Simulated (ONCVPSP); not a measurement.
# Cutoff test, Ac (Z = 89), ONCV

| Quantity | Value |
| --- | --- |
| Element | actinium |
| Generator | ONCVPSP 4.0.1 |
| Type | optimised norm-conserving Vanderbilt (ONCV) |
| Functional | PBE |
| Relativity | scalar-relativistic |
| Frozen core | [Xe] 4f14 5d10 |
| Valence charge | 11 |
| Reference configuration | 6s2 6p6 6d1 7s1.5 7p0.5 |
| Partial waves | 6s+7s: rc 3.00 bohr, ncon 4, nbas 9, qcut 3.9 1/bohr, 2 projectors; 6p+7p: rc 2.60 bohr, ncon 4, nbas 8, qcut 4.8 1/bohr, 2 projectors; 6d: rc 3.35 bohr, ncon 3, nbas 7, qcut 3.2 1/bohr, 1 projector; f scattering state at 0.25 Ha: rc 3.35 bohr, ncon 4, nbas 7, qcut 3.4 1/bohr, 3 projectors, debl 2.2 Ha |
| Local potential | polynomial inside 2.50 bohr (lpopt 3, dvloc0 6 Ha) |
| Core correction | Teter function, fcfact 5.5, rcfact 1.7 |

In the f channel the program set the typed energies aside and used -0.021, 2.179, 4.379 Ha.

Task: For each optimised wave give the share of its norm inside rc, the residual kinetic energy above qcut (Ha) and the cutoffs (Ha) for errors of 10, 1, 0.1 and 0.01 mHa per electron.

Result:

```csv
wave,norm inside rc,residual KE,10 mHa,1 mHa,0.1 mHa,0.01 mHa
6s,0.988,2.6e-06,1.9,3.6,5.7,7.1
7s,0.166,1.4e-05,1.7,4.7,6.5,8.0
6p,0.841,8.1e-06,3.1,7.8,9.7,11.9
7p,0.034,2.5e-06,2.1,4.8,8.5,10.6
6d,0.549,1.8e-05,2.6,3.6,4.6,6.0
f projector 1,0.867,3.5e-02,10.0,17.4,22.7,73.1
f projector 2,0.258,7.2e-01,21.7,25.5,33.9,49.7
f projector 3,0.188,1.7e+00,20.9,28.8,31.8,38.2
```

The occupied waves need 7.8 Ha and 9.7 Ha for 1 and 0.1 mHa. The cutoffs count occupied waves only; projector 3 of the f channel, the hardest unoccupied one, needs 29 Ha at the loose tolerance.

Timing: the ONCVPSP run behind this took 6.1 s of wall time on one thread (processor not recorded).
